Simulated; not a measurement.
A set of 12 reactions (ligand exchange), with CCSD(T)/CBS values in kJ/mol:

```csv
reaction,ΔE
`O[SiH2]B(F)Br` + `CO[SiH2]N` → `CO[SiH2]N[SiH2]O` + `FBBr`,-96.9
`N[Si]S` + `CNC` → `CN(C)[Si]N` + H₂S,4.2
`BN[SiH3]` + `[NH2][GeH3]` → `B[NH][GeH3]` + `N[SiH3]`,-7.3
`O[SiH2][GeH2][OH]` + H₂Se → `O[SiH2][SeH]` + `[OH][GeH3]`,-66.0
`N[SiH2]CO` + `O[SiH3]` → `OC[SiH2]O[SiH3]` + NH₃,-64.6
`O[SiH](F)[TeH]` + `CN[SiH2]O` → `CN([SiH2]O)[SiH](O)F` + H₂Te,-22.9
`C=C([SiH3])[SiH2][SiH3]` + `C=CCS` → `C=CCS[SiH3]` + `C=C([SiH3])[SiH3]`,-58.9
`N[SiH2][AlH2]` + `O=C[TeH]` → `O=C[Te][SiH2][AlH2]` + NH₃,-61.6
`[CH3][GaH][SiH3]` + `N=C=O` → `[CH3][GaH][N]=C=O` + SiH₄,-86.2
`O[SiH2]S[SiH](O)O` + NH₃ → `N[SiH](O)O` + `O[SiH2]S`,8.8
`C=C([SiH3])[SiH2][SiH3]` + `C=C(S)Cl` → `C=C(Cl)S[SiH3]` + `C=C([SiH3])[SiH3]`,-52.7
`OB([SiH3])O[SiH3]` + `NB[SeH]` → `NB[Se][SiH3]` + `OB(O)[SiH3]`,39.8
```

Computed with an electronic-structure code on PBE0-D4/def2-TZVP structures; ΔE is electronic, products minus reactants. CCSD(T)/CBS adds triple-zeta CCSD(T) − MP2 to the extrapolated MP2 energy (def2 sets, frozen cores). This one scheme is used for every species. Functionals use def2-TZVPP. B3LYP here is the variant with VWN-RPA as its local correlation; programs differ in this. def2 core potentials past Kr. For Br, Ga, Ge, Se, Te outer-core shells are correlated without core-valence functions, which leaves a few kJ/mol of doubt a bond. Scalar relativity is left out up to krypton. Each species was taken in one conformer, which may not be the lowest. Close contacts that the SMILES don't draw, and that count in the energies: Al···Te 2.86 Å in `O=C[Te][SiH2][AlH2]`.

Give the mean, mean absolute and largest difference (level minus CCSD(T)/CBS, kJ/mol) for: PBE-D4, r2SCAN-D4, PBE0-D4, ωB97X-V, PBE0, B3LYP, HF/def2-TZVPP, MP2/def2-TZVPP, CCSD/def2-TZVPP, CCSD(T)/def2-TZVPP, HF/def2-QZVPP, MP2/def2-QZVPP, SCS-MP2/def2-QZVPP, MP2/CBS(def2). (Best estimate.)

The program gave:
```csv
level,mean,mean absolute,largest
PBE-D4,7.8,11.6,22.5
r2SCAN-D4,2.8,3.1,7.8
PBE0-D4,5.2,7.4,14.2
ωB97X-V,2.7,3.1,17.2
PBE0,6.8,8.2,14.9
B3LYP,5.8,7.7,27.4
HF/def2-TZVPP,-0.3,14.2,54.0
MP2/def2-TZVPP,-3.9,4.3,-10.6
CCSD/def2-TZVPP,0.3,5.2,18.4
CCSD(T)/def2-TZVPP,-0.1,3.3,-8.5
HF/def2-QZVPP,-0.6,14.8,55.5
MP2/def2-QZVPP,-4.0,4.8,-9.4
SCS-MP2/def2-QZVPP,-2.8,5.3,-12.8
MP2/CBS(def2),-3.8,5.7,-10.1
```

The largest T1 diagnostic in the set is 0.018, for `N=C=O` (customary mark 0.02).

CCSD(T)/CBS is a level of theory with its own doubt, and the functionals carry their triple-zeta basis error, so these figures describe this set and don't rank the functionals.

Wall times of runs on species here (3 to 15 atoms): PBE-D4/def2-TZVPP single point (44 runs), 0.2 to 8 s each on 2 to 4 threads, plus one NVIDIA H100 GPU for 4 of the runs; wB97X-V/def2-TZVPP single point (44 runs), 0.45 to 13 s each on 2 to 4 threads, plus one NVIDIA H100 GPU for 4 of the runs; MP2/def2-QZVPP single point (32 runs), 4.3 to 35 s each on 2 to 4 threads, plus one NVIDIA H100 GPU for 4 of the runs; PBE0-D4/def2-TZVP vibrational analysis (34 runs), 1.5 s to 3.6 min each on 2 to 4 threads. They ran on various AMD EPYC, Arm Neoverse and Intel Xeon processors (where recorded). Some hosts and some GPUs were shared, so the times are rough. The program was a development build.
